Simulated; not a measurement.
Reactions of CH$_{7}$GaSSi, SMILES `[CH3][GaH][SiH2]S`.

Computed with an electronic-structure code on PBE0-D4/def2-TZVP structures; ΔE is electronic, products minus reactants. CCSD(T)/CBS adds triple-zeta CCSD(T) − MP2 to the extrapolated MP2 energy (def2 sets, frozen cores). This one scheme is used for every species, atoms too. Open shells (•) are unrestricted, without spin–orbit coupling. Spin–orbit coupling would lower the free atoms: a little for C, S, Si; clearly for Ga. Bonds to Ga, Se are less sure, by a few kJ/mol each and by 10 to 20 or more in all where they break to atoms, as the def2 sets lack core-valence functions. Scalar relativity is left out up to krypton. One conformer a species, not always the lowest. Close contacts that the SMILES don't draw, and that count in the energies: S···Ga 2.84 Å in `[CH3][GaH][SiH2]S`.

(1) Order these by ΔE at CCSD(T)/CBS, lowest first. (Estimate.)
A. `[CH3][GaH][SiH2]S` + `C[SeH]` → `C[Se][SiH2]S` + `[CH3][GaH2]`
B. `[CH3][GaH][SiH2]S` → `[CH3][GaH][SH]` + `[SiH2]`
C. `[CH3][GaH][SiH2]S` + H₂ → `[CH3][GaH][SiH3]` + H₂S
D. `[CH3][GaH][SiH2]S` + H–F → `[CH3][GaH][F]` + `[SiH3]S`
E. `[CH3][GaH][SiH2]S` + `C[SeH]` → `[CH3][GaH][Se]C` + `[SiH3]S`
F. `[CH3][GaH][SiH2]S` → C• + Ga• + 7 H• + S• + Si•

Largest T1 diagnostic: 0.014, for `[SiH2]`.

Answers

(1) E (-1.07 eV), D (-0.90 eV), A (-0.56 eV), C (+0.36 eV), B (+2.05 eV), F (+34.73 eV).

Wall times of runs on species here (2 to 11 atoms): PBE0-D4/def2-TZVP relaxation (13 runs), 0.15 to 48 s each; PBE0-D4/def2-TZVP vibrational analysis (11 runs), 0.15 s to 3.6 min each. They ran on 2 to 4 threads of Arm Neoverse V1 or Arm Neoverse V2 (where recorded). Some hosts were shared, so the times are rough. The program was a development build.
